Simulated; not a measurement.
Program: an electronic-structure code.

Input file:

```yaml
crystal:
  periodic: [false, false, false]
  atoms:
    - { symbol: W, position_ang: [0.236194, -0.204122, 0.209469] }
    - { symbol: Cl, position_ang: [0.014464, -0.358184, 2.537552] }
    - { symbol: H, position_ang: [1.670065, 0.191647, -0.614736] }
    - { symbol: H, position_ang: [0.143143, 1.025282, -0.934996] }
    - { symbol: H, position_ang: [-1.076327, 0.817348, 0.189933] }
    - { symbol: H, position_ang: [0.12597, -1.797498, -0.385588] }
    - { symbol: H, position_ang: [-1.045142, -0.555154, -0.809979] }
    - { symbol: F, position_ang: [1.319328, 1.802665, 1.235798] }
    - { symbol: H, position_ang: [1.066705, 1.634917, 2.126448] }
basis:
  gaussian: { orbitals: def2-SVP }
hamiltonian:
  xc: b3lyp
  dispersion: d4
neb:
  order_check: false
  images: 5
  f_tol: 0.03
  max_iterations: 6
  final_atoms:
    - { symbol: W, position_ang: [0.13976284, 0.21110093, -0.37333116] }
    - { symbol: Cl, position_ang: [0.50652423, 0.3034039, 2.78307158] }
    - { symbol: H, position_ang: [1.41763827, -0.61151316, 0.30841023] }
    - { symbol: H, position_ang: [-0.84343176, 1.22086033, 0.51479967] }
    - { symbol: H, position_ang: [-1.39046778, -0.37173364, 0.08340284] }
    - { symbol: H, position_ang: [-0.05871671, -1.45024051, -0.07189589] }
    - { symbol: H, position_ang: [0.09475941, 0.35073665, -2.08943822] }
    - { symbol: F, position_ang: [1.35357442, 1.64503314, 0.10790018] }
    - { symbol: H, position_ang: [7.23475709, 7.25925337, 8.29098177] }
  initial_path: idpp
```

Run as:

```bash
$ dft run input.yaml --threads 2 --pin off --max-ram 3072MiB --backend cpu --events-out ev --progress --plain --runs-dir out
```

Is this a sound run?

One atom of the last end point was typed 6 Å (or 6 cell lengths) along each axis away from where it belongs. The program accepted the input, but its numbers aren't properties of this system. The run was cut off at its time limit.

```
NEB end point (image 0): max|allowed force component| = 6.326e-3 eV/Å (the criterion of neb.relax_end_points is 1.000e-2)
WARN: NEB end point (image 6): max|allowed force component| = 1.472e0 eV/Å (the criterion of neb.relax_end_points is 1.000e-2). That is over neb.f_tol: it is no minimum, so the barrier can be far off. Relax it first
NEB iter   1: max|band force component| = 8.235e0 eV/Å  barrier→ = 11.4487 eV  barrier← = 4.1756 eV  Δτ_max = 0.2000 Å  (1574 SCF iters)
NEB iter   2: max|band force component| = 6.158e0 eV/Å  barrier→ = 8.7039 eV  barrier← = 1.4308 eV  Δτ_max = 0.2000 Å  (415 SCF iters)
NEB iter   3: max|band force component| = 4.753e0 eV/Å  barrier→ = 7.2731 eV  barrier← = 0.0000 eV  Δτ_max = 0.2000 Å  (364 SCF iters)
Error: SIGTERM received: run cancelled behind 530 evaluations of the mean field
```

The B3LYP-D4/def2-SVP path search behind this (9 atoms in its input) was stopped at its time limit after 90 s of wall time on 2 threads of Arm Neoverse V1, with a peak memory of 0.23 GiB. The host was shared with other jobs. The program was a development build.
